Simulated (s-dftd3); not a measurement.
C₂H₅, charge +1, singlet, at a GFN2-xTB geometry (a state made from the parent by changing its charge); D3(op) for blyp in s-dftd3.

s-dftd3 was given this input:
```
$ s-dftd3 mol.xyz --op blyp --json dftd3.json --noedisp --grad

# file mol.xyz
7

C      0.73149949    -0.11379721    -0.00501534
C     -0.63067040     0.14198877    -0.00022929
H      1.47429024     0.67438726    -0.10389260
H      1.12056285    -1.12450943     0.09092181
H     -1.11179911    -0.36768008     0.86634101
H     -0.93972155     1.18105279    -0.10094890
H     -1.14830696    -0.53239995    -0.72095357
```

Question: Predict the main parts of the log of this s-dftd3 run.

Answer: 
```
-----------------------------------
 s i m p l e   D F T - D 3  v1.4.0
-----------------------------------

Optimized power damping: blyp-D3(op)
--------------------
   s6        1.0000
   s8        1.3187
   s9        0.0000
   a1        0.4250
   a1        3.5000
  alp       14.0000
 beta        2.0000
--------------------

Dispersion energy:      -3.9416141882231E-03 Eh

Gradient norm:           6.8134353943976E-04 Eh/a0
--------------------------------------------------
     #    Z           dE/dx      dE/dy      dE/dz
--------------------------------------------------
     1    6 C    -4.310E-04  4.543E-05  5.199E-06
     2    6 C     2.463E-04 -8.703E-05  3.367E-06
     3    1 H     1.624E-05 -1.188E-04  1.195E-05
     4    1 H     3.455E-05  1.503E-04 -1.639E-05
     5    1 H     5.348E-05  1.022E-04 -2.085E-04
     6    1 H     1.801E-05 -2.347E-04  2.394E-05
     7    1 H     6.242E-05  1.426E-04  1.805E-04
--------------------------------------------------

Virial:
--------------------------------------------------
      component           x          y          z
--------------------------------------------------
          x      -1.051E-03  4.630E-05  5.794E-06
          y       4.630E-05 -1.242E-03  6.660E-05
          z       5.794E-06  6.660E-05 -5.970E-04
--------------------------------------------------

[Info] JSON dump of results written to 'dftd3.json'
```
